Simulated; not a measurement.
Program: an electronic-structure code.

Input:

```yaml
crystal:
  periodic: [false, false, false]
  atoms:
    - { symbol: F, position_ang: [-2.420571, -0.459732, 0.435046] }
    - { symbol: Si, position_ang: [-1.264658, 0.526917, -0.188818] }
    - { symbol: "N", position_ang: [0.284748, 0.19845, 0.527005] }
    - { symbol: Al, position_ang: [1.603395, -0.76913, -0.070977] }
    - { symbol: H, position_ang: [-1.157266, 0.286521, -1.617568] }
    - { symbol: H, position_ang: [-1.673347, 1.902128, 0.063692] }
    - { symbol: H, position_ang: [0.381804, 0.607321, 1.476879] }
    - { symbol: H, position_ang: [2.810611, -0.917684, 0.805708] }
    - { symbol: H, position_ang: [1.435295, -1.374791, -1.430967] }
basis:
  gaussian: { orbitals: STO-3G }
hamiltonian:
  xc: r2scan
  dispersion: d4
neb:
  order_check: false
  images: 9
  f_tol: 0.03
  max_iterations: 3
  final_atoms:
    - { symbol: F, position_ang: [-0.99351929, -1.18904289, 0.43316707] }
    - { symbol: Si, position_ang: [-1.72773522, 0.43277107, 0.03663488] }
    - { symbol: "N", position_ang: [0.10151318, 0.79421243, -0.48733806] }
    - { symbol: Al, position_ang: [0.70570749, -0.93997669, 0.01608279] }
    - { symbol: H, position_ang: [0.19667497, 1.03237627, -1.50196001] }
    - { symbol: H, position_ang: [-1.39713058, 0.9178817, 1.41385702] }
    - { symbol: H, position_ang: [0.53556064, 1.60398449, 0.01329857] }
    - { symbol: H, position_ang: [1.53183233, -0.88877958, 1.26376799] }
    - { symbol: H, position_ang: [1.04710747, -1.76342679, -1.18751025] }
  initial_path: idpp
  optimiser: bfgs
```

Launched with:

```bash
$ dft run input.yaml --threads 1 --pin off --max-ram 2048MiB --backend cpu --events-out ev --progress --plain --runs-dir out
```

**Question.** What happens when this is run?

**Answer.** The input was rejected before any iteration.

```
Error: YAML parse error: error: line 34 column 14: unknown variant `bfgs`, expected one of quadratic_models, fire, lbfgs
  --> <input>:34:14
   |
32 |     - { symbol: H, position_ang: [1.04710747, -1.76342679, -1.18751025] }
33 |   initial_path: idpp
34 |   optimiser: bfgs
   |              ^ unknown variant `bfgs`, expected one of quadratic_models, fire, lbfgs
```

The r2SCAN-D4/STO-3G path search behind this (9 atoms in its input) lasted 0.01 s of wall time on one thread of Arm Neoverse V2. The host was shared with other jobs. The program was a development build.
